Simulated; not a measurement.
Q: All-electron atom: Cn in [Rn] 5f14 6d10 7s2 (a chosen configuration; the ground configuration is not known). Method: scalar-relativistic Kohn-Sham, PBE, spin-polarised, spherical densities, finite nucleus; Fermi nuclear charge, rms radius 6.07 fm (estimated from 0.836 A^(1/3) + 0.57 fm); computed with a radial shooting solver on a logarithmic mesh with Libxc functionals. Some entries of the table are withheld. Estimate them.

orbital  occ.  eigenvalue (eV)  r(max) (bohr)  <1/r> (bohr^-1)
1s          2        -192146.8       0.005271            187.1
2s          2        -39109.15        0.03430            44.17
2p          6        -29387.67        0.03185            31.38
3s          2        -10474.38        0.09934            15.73
3p          6        -7880.917         0.1079            12.28
3d         10        -6304.534        0.08951            11.04
4s          2        -2984.879         0.2203            6.875
4p          6        -2145.792         0.2467            5.581
4d         10              (1)         0.2495            4.990
4f         14        -989.2375         0.2103            4.629
5s          2        -768.8432         0.4391            3.255
5p          6        -489.9152         0.5034            2.658
5d         10        -271.8617         0.5537            2.269
6s          2        -135.6070         0.8714            1.477
5f         14         -72.5490         0.6125            1.829
6p          6         -61.1405          1.061            1.129
7s          2          -9.2657          2.070              (2)
6d         10          -8.0898          1.391           0.7445

A: 
(1) 4d eigenvalue (eV): -1546.063
(2) 7s <1/r> (bohr^-1): 0.5183

Cost: the run behind this took 0.36 s of wall time on one thread (processor not recorded).
